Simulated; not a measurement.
Isoelectronic series with 7 electrons, each ion in its NIST ground configuration. All-electron calculation, scalar-relativistic Kohn-Sham, r2SCAN, spin-polarised, spherical densities, finite nucleus; open shells are filled with parallel spins first (spin-orbit coupling, left out, can overturn this in heavy ions); meta-GGA in the generalised Kohn-Sham scheme; Fermi nuclear charge, rms radius of each element as measured or else 0.836 A^(1/3) + 0.57 fm. Program: a radial shooting solver on a logarithmic mesh with Libxc functionals. Total energies (hartree) and mean radii <r> (bohr) (* marks an orbital that is empty in some or all of the ions):

| ion | configuration | E (hartree) | 2p down* | 2p up | 2s down | 2s up | 1s down |
|---|---|---|---|---|---|---|---|
| N | [He] 2s2 2p3 | -54.61627 | 1.632 | 1.414 | 1.382 | 1.298 | 0.2285 |
| Mg5+ | [He] 2s2 2p3 | -187.37734 | 0.5923 | 0.5681 | 0.6378 | 0.6206 | 0.1298 |
| Cl10+ | [He] 2s2 2p3 | -402.26725 | 0.3691 | 0.3601 | 0.4144 | 0.4073 | 0.09040 |
| Ti15+ | [He] 2s2 2p3 | -700.07514 | 0.2684 | 0.2637 | 0.3064 | 0.3026 | 0.06918 |
| Co20+ | [He] 2s2 2p3 | -1081.98062 | 0.2107 | 0.2079 | 0.2426 | 0.2402 | 0.05589 |
| Ge25+ | [He] 2s2 2p3 | -1549.53065 | 0.1733 | 0.1713 | 0.2003 | 0.1986 | 0.04678 |
| Rb30+ | [He] 2s2 2p3 | -2104.66702 | 0.1469 | 0.1456 | 0.1701 | 0.1689 | 0.04011 |
| Mo35+ | [He] 2s2 2p3 | -2749.76067 | 0.1274 | 0.1263 | 0.1474 | 0.1466 | 0.03502 |
| Ag40+ | [He] 2s2 2p3 | -3487.67108 | 0.1123 | 0.1115 | 0.1297 | 0.1291 | 0.03099 |
| Te45+ | [He] 2s2 2p3 | -4321.80117 | 0.1002 | 0.09956 | 0.1155 | 0.1150 | 0.02771 |
| La50+ | [He] 2s2 2p3 | -5256.2062 | 0.09034 | 0.08983 | 0.1038 | 0.1033 | 0.02498 |
| Sm55+ | [He] 2s2 2p3 | -6295.6506 | 0.08213 | 0.08170 | 0.09390 | 0.09355 | 0.02267 |
| Ho60+ | [He] 2s2 2p3 | -7445.8523 | 0.07517 | 0.07482 | 0.08545 | 0.08516 | 0.02067 |
| Hf65+ | [He] 2s2 2p3 | -8713.5361 | 0.06919 | 0.06889 | 0.07811 | 0.07787 | 0.01893 |
| Ir70+ | [He] 2s2 2p3 | -10106.8569 | 0.06399 | 0.06374 | 0.07165 | 0.07145 | 0.01739 |
| Pb75+ | [He] 2s2 2p3 | -11635.4459 | 0.05942 | 0.05920 | 0.06590 | 0.06573 | 0.01601 |
| Fr80+ | [He] 2s2 2p3 | -13310.8517 | 0.05537 | 0.05518 | 0.06073 | 0.06058 | 0.01476 |
| U85+ | [He] 2s2 2p3 | -15147.5664 | 0.05175 | 0.05159 | 0.05602 | 0.05590 | 0.01362 |
| Bk90+ | [He] 2s2 2p3 | -17164.5469 | 0.04849 | 0.04835 | 0.05170 | 0.05160 | 0.01256 |
| No95+ | [He] 2s2 2p3 | -19382.6691 | 0.04554 | 0.04541 | 0.04770 | 0.04761 | 0.01158 |
| Bh100+ | [He] 2s2 2p3 | -21830.9510 | 0.04284 | 0.04274 | 0.04396 | 0.04389 | 0.01066 |

Cost: 21 timed runs behind this took 0.06 to 0.09 s of wall time each (median 0.06 s), on one thread (processor not recorded).
